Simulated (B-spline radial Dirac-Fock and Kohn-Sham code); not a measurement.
## Elastic and transport cross sections of curium for electrons

Calculated with a radial atomic solver, using relativistic (Dirac) partial waves in the static field of the Dirac-Fock atom with Furness-McCarthy exchange, without polarisation or absorption potentials. σ_tr1 and σ_tr2 weight the cross section with 1 − P₁ and 1 − P₂ of cos θ; "backward" is the share scattered beyond 90°.

```tsv
energy (eV)	σ (a₀²)	σ_tr1 (a₀²)	σ_tr2 (a₀²)	σ/σ_tr1	backward (%)
964	14.3	2.89	3.13	4.94	8.6
1000	14.0	2.81	3.01	4.99	8.5
1030	13.8	2.75	2.92	5.03	8.4
1180	13.0	2.47	2.53	5.25	7.9
1220	12.8	2.40	2.45	5.32	7.8
1500	11.6	2.00	1.98	5.78	7.2
1580	11.3	1.91	1.88	5.92	7.0
1680	11.0	1.80	1.76	6.10	6.8
1700	10.9	1.78	1.74	6.13	6.8
1780	10.7	1.70	1.67	6.28	6.7
1830	?	?	?	?	?
2000	10.1	1.51	1.49	6.68	6.3
2200	9.63	1.37	1.36	7.05	6.0
```

Problem. Fill in the row for 1.83 keV.

Solution. σ = 10.5 a₀², σ_tr1 = 1.65 a₀², σ_tr2 = 1.62 a₀², σ/σ_tr1 = 6.37, backward 6.6 %. The ratio σ/σ_tr1 is roughly the number of elastic collisions that randomise the direction.
